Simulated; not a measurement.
Input file for In(F)3(OH2) (F3H2InO), SMILES O.[F][In]([F])[F] (of its parts, which are bonded in the computed structure), neutral, multiplicity 1, CAM-B3LYP/def2-SVPD. Geometry: B3LYP-D3(BJ)/def2-SVP. A frequency run showed that this geometry is not a minimum. The structure was generated by enumeration; whether it is a known compound was not checked. The def2 effective core potentials stand for the cores of In; spin–orbit coupling is left out.

Input:
```yaml
crystal:
  periodic: [false, false, false]
  atoms:
    - {symbol: In, position_ang: [0.20332408, 0.11100675, 0.00000000]}
    - {symbol: F, position_ang: [-0.58371049, 0.80019701, 1.66523769]}
    - {symbol: F, position_ang: [1.92795295, -0.79465288, -0.00000002]}
    - {symbol: F, position_ang: [-0.58371050, 0.80019703, -1.66523767]}
    - {symbol: O, position_ang: [-1.57984084, -1.32869303, -0.00000001]}
    - {symbol: H, position_ang: [-2.08447048, -1.03072856, -0.77780274]}
    - {symbol: H, position_ang: [-2.08447047, -1.03072858, 0.77780272]}
basis:
  gaussian:
    orbitals: def2-SVPD
hamiltonian:
  xc: {name: CAM-B3LYP}
```

Log of the run:

```
WARN dft: RAYON_NUM_THREADS=1 ignored (pool sized by the plan → 1); use --threads N
Functional definition: CAM-B3LYP
integrals: 0.09 GiB planned
1252 factors; their error is unknown
integrals: 0.11 GiB planned
480 factors; integrals over basis functions are off by at most 2.4e-5 eV
mean field: 0.81 GiB planned
mean field evaluation 1: about -15387.6561 eV, gradient 7.4e1 eV
mean field evaluation 2: about -15377.4013 eV, gradient 1.1e2 eV
mean field evaluation 4: about -15396.7690 eV, gradient 3.3e0 eV
mean field evaluation 8: about -15396.7878 eV, gradient 1.6e-1 eV
mean field evaluation 16: about -15396.8802 eV, gradient 5.4e-5 eV
mean field -15396.88024386 eV, -565.8249125817 hartree, gradient 5.4e-5 eV, S^2 0.000000; 0 other end points of the search recorded, 0 dependent functions left out
reference -15396.88038420 eV, -565.8249177389 hartree; 29, 29 occupied and 111, 111 virtual orbitals, 1252 factors
Total energy: -15396.88038420 eV, -565.8249177389 hartree
```

The run converged.

Cost: around 7 core-seconds (rough).
